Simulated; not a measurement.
The numbers below are computed, except where a source is named.
Question: Pa IV, 88 electrons, occupied as [Rn] 5f1 7s1 (not the ground configuration). Level of theory: non-relativistic Kohn-Sham, exchange-only PBE, spin-polarised, spherical densities, point nucleus; open shells are filled with parallel spins first (spin-orbit coupling, left out, can overturn this in heavy ions); relativity is left out, which matters for an element this heavy (a radial shooting solver on a logarithmic mesh with Libxc functionals). Some entries of the table are withheld. Estimate them.

orbital,occ.,eigenvalue (hartree),<r> (bohr),r(max) (bohr)
1s up,1,-3609.639,0.01662,0.01103
1s down,1,-3609.639,0.01662,0.01103
2s up,1,-625.2508,0.06959,0.05972
2s down,1,-625.2504,0.06959,0.05972
2p up,3,-604.6938,0.05869,0.04623
2p down,3,-604.6935,0.05869,0.04623
3s up,1,-157.6167,0.1734,0.1616
3s down,1,-157.6115,0.1734,0.1616
3p up,3,-147.5932,0.1645,0.1514
3p down,3,-147.5885,0.1645,0.1514
3d up,5,-128.8703,0.1426,0.1181
3d down,5,-128.8668,0.1426,0.1181
4s up,1,-40.18207,0.3711,0.3530
4s down,1,-40.17977,0.3711,0.3530
4p up,3,-35.58128,0.3708,0.3498
4p down,3,-35.57884,0.3708,0.3498
4d up,5,-27.01321,0.3676,0.3375
4d down,5,-27.01030,0.3676,0.3375
4f up,7,-15.17121,0.3560,0.2875
4f down,7,-15.16679,0.3560,0.2875
5s up,1,-9.54063,0.7700,0.7301
5s down,1,-9.51913,0.7694,0.7297
5p up,3,-7.77982,0.8040,0.7536
5p down,3,-7.75657,0.8033,0.7532
5d up,5,-4.71619,0.8973,0.8135
5d down,5,-4.68920,0.8963,0.8128
6s up,1,-2.22420,(1),1.547
6s down,1,-2.19797,(2),1.551
6p up,3,-1.70669,1.846,1.682
6p down,3,-1.68212,1.846,1.686
5f up,1,(3),1.280,1.019
5f down,0,(4),1.281,1.017
7s up,1,-0.77121,3.602,3.395
7s down,0,-0.72802,3.559,3.371

Answer: 
(1) 6s up <r> (bohr): 1.669
(2) 6s down <r> (bohr): 1.671
(3) 5f up eigenvalue (hartree): -1.31222
(4) 5f down eigenvalue (hartree): -1.28172

The run behind this took 0.23 s on one thread (processor not recorded).
